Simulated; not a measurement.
C2H8N2Si can be A, `C=N[SiH2]NC`, or B, `CNC(=N)[SiH3]`.

Gas-phase electronic energies from the program, PBE0-D4/def2-TZVP geometries. CCSD(T)/CBS is the MP2 limit (def2-TZVPP, def2-QZVPP) plus CCSD(T) − MP2 in def2-TZVPP, frozen cores. Functionals use def2-TZVPP. B3LYP here is the variant with VWN-RPA as its local correlation; programs differ in this. Each species was taken in one conformer, which may not be the lowest.

A:

```xyz
13

C     2.348   -0.596   -0.491
N     1.279   -0.349   -1.106
Si   -0.281   -0.917   -0.545
N    -1.381    0.338   -0.200
C    -1.238    1.237    0.926
H     3.308   -0.217   -0.864
H     2.404   -1.191    0.437
H    -0.075   -1.706    0.708
H    -0.853   -1.734   -1.643
H    -1.910    0.727   -0.964
H    -0.761    0.708    1.755
H    -0.627    2.121    0.704
H    -2.214    1.578    1.282
```

B:

```xyz
13

C    -0.337    0.778    1.933
N     0.326    0.520    0.679
C    -0.236   -0.290   -0.258
N    -1.326   -0.911    0.010
Si    0.730   -0.517   -1.874
H    -1.298    1.282    1.790
H    -0.538   -0.164    2.446
H     0.309    1.396    2.556
H     1.044    1.156    0.383
H    -1.615   -1.498   -0.766
H     1.647   -1.679   -1.752
H     1.540    0.694   -2.184
H    -0.246   -0.769   -2.963
```

Question: Which isomer does CCSD(T)/CBS put lower? Give the gap. (Estimate.)

Answer: The calculation gave: A, by 21.1 kcal/mol.

Question: Give E(B) − E(A) in kcal/mol with CCSD/def2-TZVPP, ωB97M-V, PBE-D4, HF/def2-TZVPP, B2PLYP, CCSD(T)/def2-TZVPP, B3LYP-D4. (Estimate.)

Answer: The calculation gave: CCSD/def2-TZVPP 22.2, ωB97M-V 20.3, PBE-D4 14.3, HF/def2-TZVPP 25.8, B2PLYP 20.4, CCSD(T)/def2-TZVPP 21.0, B3LYP-D4 19.2. None reverses the order clearly.

Largest T1 diagnostic: 0.014.

In def2-TZVPP, CCSD(T) changes the Hartree–Fock value by −4.9 kcal/mol (the triples alone add −1.2 kcal/mol) and MP2 changes it by −4.6 kcal/mol. From PBE to PBE0 (25 % exact exchange), in def2-TZVPP and without D4, E(B) − E(A) moves by +2.4 kcal/mol.

Wall-clock times of runs on species here (13 atoms): PBE-D4/def2-TZVPP single point (2 runs), 2.4 to 2.6 s each; B3LYP-D4/def2-TZVPP single point (2 runs), 4.4 to 4.9 s each; B97M-V/def2-TZVPP single point, 9.5 s; MP2/def2-QZVPP single point (2 runs), 23 to 28 s each; PBE0-D4/def2-TZVP relaxation (2 runs), 37 to 40 s each; CCSD(T)/def2-TZVPP single point (2 runs), 3.1 to 3.5 min each. They ran on 4 threads of Arm Neoverse V2. The hosts were shared, so the times are rough. The program was a development build.
